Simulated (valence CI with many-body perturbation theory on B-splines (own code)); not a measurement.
**A CI+MBPT run for Ds⁶⁰⁺**

Calculated by relativistic CI+MBPT: four valence electrons over a frozen Dirac-Fock core [Kr] 4d10, radial functions for each j: 7 s, 7 p, 7 d, 7 f, 4 g, 2 h, with the one-electron correlation potential Σ1 (screened to all orders), the two-electron term Σ2, the three-electron term Σ3, Breit, model QED; selected single and double excitations, second order for the rest, scaled by the run's own slope (own B-spline code, finite nucleus).

Command, and the settings that its task file holds:

```sh
python run_cv.py task.json out
```

```
atom Ds  Z=110  mass_number=282  rms_radius_fm=6.0522
core [Kr] 4d10
valence 4f4
avg = 1
basis = M
beyond = 1
breit = 1
cap = 32000
capref = 2200
cscale = 1
de = 0.0
dress = 0
eps = 2e-08
extrap = 1
h = 0.27
hh = 1
l2 = 3
lcore = 6
maxit = 60
n2 = 5
natural = 1
nlev = 190
nno = [4, 4, 4, 5, 3, 2]
nroot = 40
nsp = [3, 3, 3, 2, 1, 0]
pt2 = 1
qed = 1
rpa = 1
s1 = 1
s2 = 1
s3 = 1
screen = 1
tol = 2e-05
whole = 1
```

(1) Roughly how long does this run take on one core of Intel(R) Xeon(R) Processor @ 2.30GHz, and how much memory?

Log. The first blocks belong to the next ion, which gives the ionisation energy. Fields: 2J, parity (1 odd), roots, reference size, generating configurations, candidates as configurations/state functions, variational space P, stored matrix elements, Davidson steps; e2 is the range of second-order energies in hartree. The first line gives the box (bohr), its intervals, the orbitals and the steps of their self-consistent field. Window is the range of levels sought, series limit the energy at which the first omitted orbital would enter, core excitation an estimate of the first excitation out of the core, left out the lowest levels not solved, and shifts from estimates the range by which levels moved from their first estimate, all in cm⁻¹.

```
rmax 2.4 intervals 56 orbitals 61 references ['4f4', '4f3 5s', '4f3 5p', '4f3 5d', '4f2 5s2'] scf 3 t 1.7
2J=9 par=1 roots 2 ref 39 generators 3 cand 1808/6103 P 780/2556 nnz 2.1e+06 it 4
2J=9 par=1 roots 2 ref 39 generators 4 cand 1044/3586 P 1219/4045 nnz 4.6e+06 it 4
   second order: generators 7 cand 2305/7716 e2 -0.00002 -0.00000
2J=3 par=1 roots 2 ref 33 generators 3 cand 1794/4745 P 937/2466 nnz 0 it 4
2J=3 par=1 roots 2 ref 33 generators 4 cand 873/2312 P 1355/3640 nnz 3.7e+06 it 3
   second order: generators 6 cand 1327/3388 e2 -0.00001 -0.00000
2J=5 par=1 roots 2 ref 42 generators 3 cand 1863/6114 P 894/3013 nnz 2.8e+06 it 4
2J=5 par=1 roots 2 ref 42 generators 3 cand 986/3143 P 1359/4536 nnz 5.6e+06 it 4
   second order: generators 6 cand 1421/4471 e2 -0.00001 -0.00001
reference levels 1472, estimated 269, window 5283915 1/cm; series limit 18190492, core excitation 3302447
2J=8 par=0 roots 20 ref 137 generators 7 cand 4393/42912 P 444/6372 nnz 8.7e+06 it 5
2J=8 par=0 roots 20 ref 137 generators 8 cand 4160/39164 P 2396/27504 nnz 1.4e+08 it 7
   second order: generators 11 cand 5669/59243 e2 -0.00025 -0.00002
2J=4 par=0 roots 18 ref 116 generators 8 cand 4313/34345 P 610/6398 nnz 8.3e+06 it 7
2J=4 par=0 roots 18 ref 116 generators 8 cand 3992/30563 P 2983/26694 nnz 1.2e+08 it 7
   second order: generators 9 cand 2489/19381 e2 -0.00008 -0.00000
2J=0 par=0 roots 7 ref 30 generators 6 cand 3208/6252 P 2777/6177 nnz 6e+06 it 5
2J=0 par=0 roots 7 ref 30 generators 7 cand 3124/7004 P 3438/7504 nnz 8.2e+06 it 4
   second order: generators 11 cand 5744/16787 e2 -0.00002 -0.00000
2J=10 par=0 roots 15 ref 120 generators 6 cand 4291/39393 P 454/6369 nnz 9e+06 it 7
2J=10 par=0 roots 15 ref 120 generators 7 cand 4059/35642 P 2455/26985 nnz 1.4e+08 it 8
   second order: generators 7 cand 2058/15026 e2 -0.00014 -0.00002
2J=2 par=0 roots 8 ref 72 generators 6 cand 4076/21842 P 968/6398 nnz 8.3e+06 it 5
2J=2 par=0 roots 8 ref 72 generators 6 cand 3526/18014 P 2928/17643 nnz 5.3e+07 it 5
   second order: generators 8 cand 4147/30124 e2 -0.00004 -0.00000
2J=12 par=0 roots 14 ref 100 generators 6 cand 4110/33011 P 481/6393 nnz 9.5e+06 it 5
2J=12 par=0 roots 14 ref 100 generators 6 cand 3843/29204 P 2753/26326 nnz 1.3e+08 it 7
   second order: generators 7 cand 1571/9271 e2 -0.00011 -0.00001
2J=14 par=0 roots 8 ref 70 generators 5 cand 3661/24729 P 622/6395 nnz 9.2e+06 it 4
...
2J=2 par=1 roots 1 ref 61 generators 3 cand 3218/19013 P 1608/7584 nnz 1e+07 it 4
   second order: generators 5 cand 4531/30850 e2 -0.00003 -0.00003
2J=4 par=1 roots 1 ref 87 generators 3 cand 4151/34247 P 972/6398 nnz 7.9e+06 it 5
2J=4 par=1 roots 1 ref 87 generators 3 cand 3533/30434 P 1462/9834 nnz 1.9e+07 it 5
   second order: generators 4 cand 3914/38694 e2 -0.00005 -0.00005
2J=6 par=1 roots 1 ref 99 generators 3 cand 4229/41327 P 851/6399 nnz 7.7e+06 it 5
2J=6 par=1 roots 1 ref 99 generators 3 cand 3673/37526 P 1498/11602 nnz 2.5e+07 it 5
   second order: generators 5 cand 4740/56139 e2 -0.00007 -0.00007
left out: unestimated 7655091, estimated 5699429, shifts from estimates -25 to 40
operators 5.1
```

The Davidson iterations converged.

The last digits are not significant, and no measured levels were compared; by estimate large intervals hold to a few tenths of a per cent, small ones and those within an open d or f shell to about a per cent. The list stops below the first excitations out of the core. The start configuration was taken from a lighter ion of the sequence.

* Valence energy: -582.7617 hartree
* Ionisation energy: 3810.3 eV
* Reference configurations for the orbitals: 4f4, 4f3 5s, 4f3 5p, 4f3 5d, 4f2 5s2
* Radial orbitals: 61
* Box radius: 2.448 bohr
* Largest variational space: 27504
* Lowest levels: (4f5/2^4) J=4 0, (4f5/2^4) J=2 57531, (4f5/2^4) J=0 186980, (4f5/2^3 4f7/2) J=5 [a] 282630, (4f5/2^3 4f7/2) J=4 [a] 314570, (4f5/2^3 4f7/2) J=1 [a] 330170, (4f5/2^3 4f7/2) J=6 [a] 336230, (4f5/2^3 4f7/2) J=7 342690, (4f5/2^3 4f7/2) J=3 [a] 345750, (4f5/2^3 4f7/2) J=8 347030, (4f5/2^3 4f7/2) J=2 [a] 350020, (4f5/2^3 4f7/2) J=3 [b] 358210, (4f5/2^3 4f7/2) J=2 [b] 373560, (4f5/2^3 4f7/2) J=5 [b] 395140 cm⁻¹

Levels are named by their leading jj configuration (3d3/2^4 stands for four electrons in 3d with j = 3/2), which in mixed levels can hold well under half, so a name can repeat and another be missing. Letters in brackets count levels of one name in rising energy.

Results:

(1) 2.1 min on 1 thread of Intel(R) Xeon(R) Processor @ 2.30GHz, on a shared host, peak memory 1.2 GiB.
